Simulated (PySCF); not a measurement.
Level of theory: TPSSh-D3(BJ)/def2-TZVP // PBE-D3(BJ)/def2-SVP run with PySCF 2.14.0. All species are isolated molecules in the gas phase. One relaxed conformer stands for a flexible species; it need not be the lowest. 

Reference species: [Zr(CH3)4] (neutral, multiplicity 1).

```
Item                   Result
-------------------  --------
HOMO                 -6.71 eV
coordination number         4
```

Changed species: [Zr(CH3)2(H)2] (2 of 4 CH3 replaced by H; the reference has 0 of 4 CH3 replaced by H).

Task: Give the shifts of the HOMO and coordination number.

Result: the HOMO decreases by 0.45 eV, to -7.16 eV; the coordination number is nearly the same.
